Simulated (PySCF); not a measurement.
# Finite-field polarisability of Rn⁺ (radon, charge +1)

[Xe] 4f14 5d10 6s2 6p5, 2P determinant. Computed with PySCF 2.14 in aug-cc-pwCVDZ-PP with ECP60MDF, with scalar relativity through the core potential. Frozen: 5s2 5p6 5d10. Energy changes in a uniform field (μhartree):

```csv
axis,F (au),HF,MP2,CCSD,CCSD(T)
x,0.0031,-97.126,-96.976,-97.131,-97.249
x,0.0062,-388.529,-387.932,-388.551,-389.022
y,0.003,-100.736,-101.384,-101.786,-101.952
y,0.006,-402.996,-405.592,-407.203,-407.870
```

By symmetry the remaining axis equals y.

Derive α along x at CCSD(T) from the two fields.

With ΔE = −αF²/2 − γF⁴/24, α = −(16 ΔE(F) − ΔE(2F))/(6F²) = 20.24 bohr³.

And the mean polarisability at each level?

The components xx, yy, zz at CCSD(T) are 20.24, 22.65, 22.65, the third axis being equal by symmetry to one of the two computed. Means: HF 21.66, MP2 21.75, CCSD 21.82, CCSD(T) 21.85 bohr³.

Spin-orbit coupling, absent here, splits the open shell strongly.

A double-zeta set is small for polarisabilities.
